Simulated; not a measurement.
Program: an electronic-structure code.

The input (input.yaml):

```yaml
crystal:
  periodic: [false, false, false]
  atoms:
    - { symbol: Si, position_ang: [-0.082049, 0.007449, 0.004019] }
    - { symbol: O, position_ang: [-0.055563, -0.141122, 1.669435] }
    - { symbol: H, position_ang: [-0.920279, -0.074664, 2.099253] }
    - { symbol: C, position_ang: [1.716883, -0.064447, -0.503073] }
    - { symbol: H, position_ang: [2.197535, -0.997013, -0.185898] }
    - { symbol: H, position_ang: [1.818182, 0.016814, -1.591303] }
    - { symbol: H, position_ang: [2.276166, 0.761731, -0.04901] }
    - { symbol: C, position_ang: [-0.918559, 1.585197, -0.55343] }
    - { symbol: H, position_ang: [-1.975947, 1.608102, -0.26591] }
    - { symbol: H, position_ang: [-0.429814, 2.465112, -0.119988] }
    - { symbol: H, position_ang: [-0.875584, 1.678299, -1.644793] }
    - { symbol: O, position_ang: [-0.986625, -1.21345, -0.693857] }
    - { symbol: H, position_ang: [0.067951, 0.107449, 0.004019] }
basis:
  gaussian: { orbitals: "6-31G*" }
hamiltonian:
  xc: b3lyp
  dispersion: d4
md:
  timestep: 0.25
  n_steps: 25
  ensemble: nvt_langevin
  temperature: 1000.0
  initial_velocities: maxwell_boltzmann
  seed: 263461
  friction: 0.05
```

Command:

```bash
$ dft run input.yaml --threads 2 --pin off --max-ram 3072MiB --backend cpu --events-out ev --progress --plain --runs-dir out
```

Q: Is this a sound run?

A: The last atom was typed 0.18 Å from the first. The program accepted the input, but its numbers aren't properties of this system. The run went to its last step.

```
md step     0: t =     0.00 fs  T =   923.1 K  F+E_penalty+E_count = -13724.29653457 eV  E_kin = 1.551120 eV  (27 SCF iters)
[... lines left out ...]
Total energy: -14165.64722537 eV, -520.5779337116 hartree
Atom 0 at    -0.912251    -0.486259     0.080330 Å, force     6.814560    26.866732    20.512715 eV/Å
Atom 1 at    -0.076689    -0.134235     1.662464 Å, force    -2.221688    -1.763891    -2.629862 eV/Å
Atom 2 at    -0.929932    -0.326313     2.083082 Å, force    -0.028354     0.130230     1.873103 eV/Å
Atom 3 at     1.792832    -0.025999    -0.566634 Å, force     0.621491    -0.981539     1.153204 eV/Å
Atom 4 at     1.893284    -0.990994    -0.021672 Å, force    -0.430686     0.375150    -1.193307 eV/Å
Atom 5 at     1.734627     0.162942    -1.619931 Å, force    -0.272513    -0.533674    -0.468497 eV/Å
Atom 6 at     2.310404     0.712477    -0.001920 Å, force     0.020368     1.028304     0.413433 eV/Å
Atom 7 at    -0.990140     1.599914    -0.535677 Å, force    -1.145775    -3.230328    -1.199868 eV/Å
Atom 8 at    -2.072656     1.699961    -0.299830 Å, force     0.774302     1.187197    -0.092070 eV/Å
Atom 9 at    -0.215997     2.300456    -0.203522 Å, force    -0.576391    -0.359966     0.616325 eV/Å
Atom 10 at    -0.885495     1.413688    -1.637114 Å, force    -0.241685     0.420072     0.794054 eV/Å
Atom 11 at    -1.017627    -1.419990    -0.778851 Å, force    -3.311947   -23.137109   -19.779210 eV/Å
Atom 12 at    23.907720    16.120321    -0.153536 Å, force    -0.001681    -0.001179    -0.000020 eV/Å
Dipole moment:    -2.548466    -1.297546     0.193318 e Å
```

The B3LYP-D4/6-31G* dynamics run behind this (13 atoms in its input) took 80 s (wall time) on 2 threads of Arm Neoverse V1, with a peak memory of 0.2 GiB. The host was shared, and the program was a development build.
